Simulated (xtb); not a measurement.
C₄H₆Cl₂N₂Pd (SMILES CC#[N]->[Pd]([Cl])([Cl])<-[N]#CC), singlet, at a GFN2-xTB geometry (such geometries of metal compounds can be far from the true shape); xtb with GFN2-xTB.

Starting point, a job that works:

xtb was given this input:
```
$ xtb mol.xyz --gfn 2 --chrg 0 --uhf 0 --json

# file mol.xyz
15

Pd     0.00017962    -0.00005510    -0.00033344
Cl     2.11649352    -0.89174405    -0.04805948
Cl    -2.11625987     0.89156516     0.05171856
C      1.70141197     4.09531329     0.01423562
C      1.15768074     2.77438347     0.00979306
N      0.71893851     1.71143812     0.00669387
H      2.18207314     4.29497497    -0.94343071
H      2.43887531     4.18367216     0.81195712
H      0.90197081     4.81832869     0.17627074
C     -1.70307113    -4.09460233    -0.01623726
C     -1.15764434    -2.77437072    -0.01252007
N     -0.71862667    -1.71154519    -0.00797877
H     -2.60254341    -4.11968066     0.59888922
H     -0.96861817    -4.79376175     0.38357361
H     -1.95643841    -4.38155086    -1.03675983
```

It converges to -31.16702 Eh.

Edit:
```diff
-$ xtb mol.xyz --gfn 2 --chrg 0 --uhf 0 --json
+$ xtb mol.xyz --gfn 2 --chrg 0 --uhf 0 --iterations 3 --json
```

Question: What happens when this is run?

Answer: --iterations 3 is too few SCF cycles. The run doesn't converge: `-1- scf: Self consistent charge iterator did not converge`.

Edit:
```diff
-$ xtb mol.xyz --gfn 2 --chrg 0 --uhf 0 --json
+$ xtb mol.xyz --gfn 2 --json
+# file .CHRG
+1
+
```

Question: What does the program do after this edit?

Answer: A .CHRG file left from another job sets the charge, as no --chrg was typed. The run ends without an error, but with the wrong result: -30.72416 Eh against -31.16702 Eh for the correct input (277.9 kcal/mol). Signs: gap 3.31 eV in place of 2.68 eV; gradient norm 0.031 Eh/bohr in place of 0.000 Eh/bohr.

Edit:
```diff
 # file mol.xyz
-15
+14
-H     -1.95643841    -4.38155086    -1.03675983
```

Question: Predict the outcome of the edited job.

Answer: The line of atom 15 (H) was lost. The run ends without an error, but with the wrong result: -30.57880 Eh against -31.16702 Eh for the correct input (369.1 kcal/mol). Signs: gap 3.05 eV in place of 2.68 eV; gradient norm 0.121 Eh/bohr in place of 0.000 Eh/bohr.

Edit:
```diff
 # file mol.xyz
-15
+14
```

Question: What happens when this is run?

Answer: The first line of the XYZ file counts one atom too few. The run ends without an error, but with the wrong result: -30.57880 Eh against -31.16702 Eh for the correct input (369.1 kcal/mol). Signs: gap 3.05 eV in place of 2.68 eV; gradient norm 0.121 Eh/bohr in place of 0.000 Eh/bohr.
